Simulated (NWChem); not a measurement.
|  | SMILES | formula | geometry optimised at |
|---|---|---|---|
| A | [F][Sn][I] | SnIF, singlet | PBE0/def2-SVP |
| B | [SiH](C)(P)C | C2H9PSi | B3LYP/6-31G* (spherical d) |
| C | [Au]([I])<-[OH2] | AuH2OI | PBE0/def2-SVP |
| D | COC(=O)[SiH3] | C2H6O2Si | B3LYP/6-31G* (spherical d) |

**Question.** Rank by vertical ionisation energy (ΔSCF), lowest first, as NWChem gives it at LRC-wPBEh/def2-SVP; def2 core potentials past Kr. Flexible species stand in one conformer each, which need not be the lowest.

**Answer.** C (8.57 eV), B (9.27 eV), A (9.64 eV), D (10.04 eV)
